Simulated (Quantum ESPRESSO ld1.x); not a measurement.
Q: Po XLV, 40 electrons, occupied as [Kr] 4d4 (the NIST ground configuration). Method: Dirac Kohn-Sham, BLYP, spin-unpolarised, spherical densities, point nucleus; open shells are shared between the two j in proportion to 2j + 1; computed with ld1.x of Quantum ESPRESSO 7.5. Some entries of the table are withheld. Estimate them.

| orbital | occ. | eigenvalue (eV) | <r> (bohr) |
|---|---|---|---|
| 1s1/2 | 2 | (1) | 0.01553 |
| 2s1/2 | 2 | -18887.7 | 0.06462 |
| 2p1/2 | 2 | -18235.9 | 0.05289 |
| 2p3/2 | 4 | -15777.1 | 0.06205 |
| 3s1/2 | 2 | -6114.06 | 0.1665 |
| 3p1/2 | 2 | -5825.69 | 0.1570 |
| 3p3/2 | 4 | -5259.79 | 0.1729 |
| 3d3/2 | 4 | -4798.75 | (2) |
| 3d5/2 | 6 | -4678.57 | (3) |
| 4s1/2 | 2 | -2755.52 | 0.3392 |
| 4p1/2 | 2 | -2629.00 | 0.3352 |
| 4p3/2 | 4 | -2450.24 | 0.3594 |
| 4d3/2 | 1.6 | -2251.55 | 0.3473 |
| 4d5/2 | 2.4 | -2214.06 | 0.3541 |

A: 
(1) 1s1/2 eigenvalue (eV): -95217.8
(2) 3d3/2 <r> (bohr): 0.1498
(3) 3d5/2 <r> (bohr): 0.1546

Timing: the run behind this took 1.4 s on one thread (processor not recorded).
